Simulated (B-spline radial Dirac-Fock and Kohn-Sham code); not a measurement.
## Binding energies of Hs at several levels of theory

System: atomic hassium in the configuration [Rn] 5f14 6d8 (not the ground configuration).

The density-functional columns are spherical, spin-unpolarised Dirac-Kohn-Sham results without Breit or QED terms: −ε is minus the orbital energy of the initial state and ΔSCF the difference of two total energies. The reference in the last column comes from relaxed Dirac-Fock hole states (ΔSCF) with Breit and QED corrections and a finite nucleus. All numbers are from a B-spline atomic structure program, in eV; a selection of levels is shown. The Kohn-Sham columns are given as differences from the reference. For the 1s level of heavy atoms much of the gap between ΔSCF and the reference is the Breit and QED part, -1318.5 eV here; for other levels the error of the functional can be larger.

```csv
level,LDA −ε − DF,LDA ΔSCF − DF,Dirac-Fock
K (1s),+315.1,+1345.4,173033.0
L1 (2s),-169.9,+31.3,34766.7
L2 (2p1/2),-51.1,+223.5,33709.1
L3 (2p3/2),-156.0,+27.1,24991.5
M1 (3s),-133.6,-75.4,9297.9
M2 (3p1/2),-97.8,-33.0,8806.4
M3 (3p3/2),-108.0,-58.0,6701.9
M4 (3d3/2),-81.0,-19.1,5955.9
M5 (3d5/2),-86.6,-28.9,5583.2
N1 (4s),-81.5,-58.1,2634.9
N2 (4p1/2),-67.2,-43.3,2400.5
N3 (4p3/2),-65.9,-46.0,1805.6
N4 (4d3/2),-49.3,-28.8,1443.6
N5 (4d5/2),-48.9,-29.3,1343.7
N6 (4f5/2),-26.5,-4.9,866.6
N7 (4f7/2),-27.2,-6.0,838.4
O1 (5s),-33.7,-22.9,664.7
O2 (5p1/2),-27.1,-16.5,561.8
O3 (5p3/2),-30.4,-21.2,399.6
O6 (5f5/2),-5.0,+2.3,47.46
O7 (5f7/2),-5.1,+2.1,43.04
P1 (6s),-10.3,-4.3,111.9
P2 (6p1/2),-6.9,-1.2,76.15
P3 (6p3/2),-6.3,-1.2,45.20
"P4,5 (6d)",-1.6,+2.4,5.71
```

Values without a named source are computed, but for edge energies of neutral atoms, which are taken from tables.
